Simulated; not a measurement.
Reactions of `[CH3][AlH][O][GaH2]`.

Calculated with an electronic-structure code (gas phase, PBE0-D4/def2-TZVP geometries, no zero-point term in ΔE). CBS: MP2 limit from def2 TZ/QZ plus the TZ coupled-cluster correction, frozen cores. This one scheme is used for every species. Triplets are unrestricted, without spin–orbit coupling. Elements past krypton have def2 core potentials. For Ga, Ge, Sn, W outer-core shells are correlated without core-valence functions, which leaves a few kJ/mol of doubt a bond. Scalar relativity is left out up to krypton. Each species was taken in one conformer, which may not be the lowest.

Q: Order these by ΔE at CCSD(T)/CBS, lowest first. (An estimate is asked.)
A. `[CH3][AlH][O][GaH2]` → `[OH][GaH][CH2][AlH2]`
B. `[CH3][AlH][O][GaH2]` + `C[CH2][Ga]([CH3])[Cl]` → `C[CH](C)[Ga]([CH3])[Cl]` + `[AlH2][O][GaH2]`
C. `[CH3][AlH][O][GaH2]` + `C1[CH2][GeH2][CH2]1` → `[GaH2][CH]1C[CH2][GeH2]1` + `[CH3][AlH][OH]`
D. `[CH3][AlH][O][GaH2]` + `CCN` → `CC[NH][GaH2]` + `[CH3][AlH][OH]`
E. `[CH3][AlH][O][GaH2]` → `[AlH2][O][GaH2]` + `[CH2]` (triplet)
F. `[CH3][AlH][O][GaH2]` + `[CH3][AlH][SH]` → `[CH3][AlH][S][GaH2]` + `[CH3][AlH][OH]`
G. `[CH3][AlH][O][GaH2]` + `[OH][W](=[S])(=[S])[Cl]` → `C[O][W](=[S])(=[S])[Cl]` + `[AlH2][O][GaH2]`
H. `[CH3][AlH][O][GaH2]` + `[OH][SnH3]` → `[CH3][AlH][SnH2][OH]` + `[OH][GaH2]`

A: F (-26.2 kJ/mol), D (+19.0 kJ/mol), B (+48.8 kJ/mol), C (+74.4 kJ/mol), G (+84.4 kJ/mol), H (+105.1 kJ/mol), A (+136.6 kJ/mol), E (+481.0 kJ/mol).

Largest T1 diagnostic: 0.022, for `[OH][W](=[S])(=[S])[Cl]`.

Wall times of runs on species here (3 to 16 atoms): PBE0-D4/def2-TZVP relaxation (18 runs), 2.4 s to 2.5 min each on 2 to 4 threads, plus one NVIDIA H100 GPU for 3 of the runs; PBE0-D4/def2-TZVP vibrational analysis (15 runs), 1.9 s to 5.7 min each on 2 to 4 threads, plus one NVIDIA H100 GPU for 3 of the runs. They ran on various AMD EPYC, Arm Neoverse and Intel Xeon processors (where recorded). Some hosts and some GPUs were shared, so the times are rough. The program was a development build.
